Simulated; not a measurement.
The gradient vanishes at this geometry of [H7OSi2]+.

```xyz
10

Si     1.4850    -0.5085     0.4798
O     -0.0105    -0.3390    -0.5225
Si    -1.4684     0.6877    -0.1935
H      2.5745    -0.0785    -0.4269
H      1.1501     0.4367     1.5713
H      1.5055    -1.9401     0.8593
H     -0.0481    -0.8603    -1.3491
H     -1.9487     0.1888     1.1155
H     -2.3151     0.3483    -1.3609
H     -0.9241     2.0649    -0.1731
```
Charge +1, spin multiplicity 1.

Problem. A frequency calculation with PBE/def2-TZVP, restricted follows. What does it show?

Solution. Minimum. Vibrational wavenumbers (cm⁻¹): 40, 66, 157, 257, 486, 588, 642, 662, 664, 746, 894, 897, 899, 908, 915, 926, 1151, 2221, 2223, 2262, 2266, 2267, 2267, 3647.
